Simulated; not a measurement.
Es4+, 95 electrons, occupied as [Rn] 5f9 (the NIST ground configuration). Calculated with a radial shooting solver on a logarithmic mesh with Libxc functionals: scalar-relativistic Kohn-Sham, r2SCAN, spin-polarised, spherical densities, finite nucleus; open shells are filled with parallel spins first (spin-orbit coupling, left out, can overturn this in heavy ions); meta-GGA in the generalised Kohn-Sham scheme; Fermi nuclear charge, rms radius 5.85 fm (estimated from 0.836 A^(1/3) + 0.57 fm).

Radial electron density D(r) = 4 pi r^2 rho(r):

```
   r/bohr * D(r) (the largest magnitude, 198, reaches the edge; | marks zero)
0.0005062 |   *
0.0006751 |     *
0.0009077 |       *
 0.001211 |          *
 0.001628 |               *
 0.002171 |                    *
 0.002895 |                          *
 0.003893 |                                *
 0.005192 |                                     *
 0.006925 |                                        *
  0.00931 |                                       *
  0.01242 |                                    *
   0.0167 |                                   *
  0.02227 |                                        *
   0.0297 |                                                  *
  0.03993 |                                                      *
  0.05326 |                                               *
  0.07103 |                                           *
   0.0955 |                                                   *
   0.1274 |                                                 *
   0.1713 |                                  *
   0.2284 |                                     *
   0.3046 |                                   *
   0.4096 |                  *
   0.5463 |             *
   0.7345 |           *
   0.9796 |      *
    1.307 |   *
    1.757 | *
    2.343 *
    3.125 *
    4.201 *
```

D(r) has 4 maxima, at r = 0.00732, 0.0381, 0.108, 0.260 bohr, and minima at 0.0153, 0.0672, 0.187 bohr, inside which lie 1.81, 10.75, 30.24 electrons.

The run behind this took 0.33 s of wall time on one thread (processor not recorded).
